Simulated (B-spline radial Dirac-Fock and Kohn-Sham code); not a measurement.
# Cf: non-radiative channels of the 4s vacancy

System: the free californium atom in the configuration 1s2 2s2 2p6 3s2 3p6 3d10 4s2 4p6 4d10 4f14 5s2 5p6 5d10 5f10 6s2 6p6 7s2.

These are calculated numbers from a radial atomic solver; the model is independent-particle rates on relativistic LDA orbitals of the hole state (multipoles up to L = 3, Coulomb Auger matrix elements, transition energies from Dirac-Fock). Kinetic energies are configuration averages from the vacuum level; the two-hole energies are estimated from single-hole states.

| transition | kinetic energy (eV) | width (meV) | share (%) |
| --- | --- | --- | --- |
| N1-N2O4 | 27.23 | 1390 | 9.0 |
| N1-N2O5 | 39.85 | 2190 | 14.0 |
| N1-N3O1 | 75.99 | 782 | 5.0 |
| N1-N3O2 | 155.5 | 979 | 6.3 |
| N1-N2O6 | 168.8 | 664 | 4.3 |
| N1-N2O7 | 170.6 | 721 | 4.6 |
| N1-N3O3 | 241.2 | 756 | 4.9 |
| N1-N3O4 | 360.1 | 633 | 4.1 |
| N1-N3O5 | 373.2 | 784 | 5.0 |
| N1-N7O1 | 850.2 | 524 | 3.4 |

Coster-Kronig rates are the weakest part of this model and often come out 1.5 to 2.5 times too large. The listed channels hold 60 % of the non-radiative rate. Summed by principal shells, of 15.6 eV in all: NNO 80.3 %, NNP 8.4 %, NNN 7.3 %, NOO 3.0 %, NOP 0.5 %, NNQ 0.4 %.
